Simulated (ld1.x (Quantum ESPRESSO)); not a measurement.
Building the TM potential for Pr (PBE, scalar-relativistic).

```
Element                 : Pr
Generator               : ld1.x (Quantum ESPRESSO) 7.5
Type                    : norm-conserving Troullier–Martins (Kleinman–Bylander form)
Functional              : PBE
Relativity              : scalar-relativistic
Frozen core             : [Kr] 4d10 4f2
Valence charge          : 11
Reference configuration : 5s2 5p6 5d1 6s1 6p0 (charge +1)
Partial waves           : 5s (bound): rc 1.40 bohr; 5p (bound): rc 1.75 bohr; 5d (bound): rc 2.65 bohr
Local potential         : the d channel
Core correction         : Bessel-smoothed model core, default radius (core density twice the valence density)
```

Occupied shells without a wave of their own: 6s. They enter only through the test configuration that unscreens the potential, and ld1.x also counts them in the model core charge.

**Question.** Does this generation succeed?

**Answer.** No. ld1.x (Quantum ESPRESSO) 7.5 stopped with "run_pseudo: Errors in PS-KS equation": the pseudo-atom solver did not find the valence states with the expected number of nodes, which is the usual sign of a ghost state. Before that it printed "Warning: n=2, l=0 expected 1 nodes, found 2".

Cost: the run behind this lasted 0.54 s of wall time on one thread (processor not recorded).
